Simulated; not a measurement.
H3S2 (SMILES S[SH2+]), charge +1, singlet, at a GFN2-xTB geometry.

Here is a job for the program.
Input:
```yaml
crystal:
  periodic: [false, false, false]
  atoms:
    - {symbol: S, position_ang: [0.89863091, -0.20318323, 0.56442505]}
    - {symbol: S, position_ang: [-0.81776582, 0.18767189, -0.54542269]}
    - {symbol: H, position_ang: [1.70492471, -0.24812458, -0.50411846]}
    - {symbol: H, position_ang: [-1.33373201, 1.21504808, 0.18436999]}
    - {symbol: H, position_ang: [-1.66503405, -0.71874195, 0.01571083]}
basis:
  gaussian:
    orbitals: 6-311G__.json
hamiltonian:
  xc: pbe
total_charge: 1
```
The basis file holds 6-311G** in the JSON format of the Basis Set Exchange, with Cartesian d functions.

Task: What does this run give for the total energy, number of basis functions?

Result: 
| Item | Value |
|---|---|
| total energy | -797.533320 Ha |
| number of basis functions | 72 |
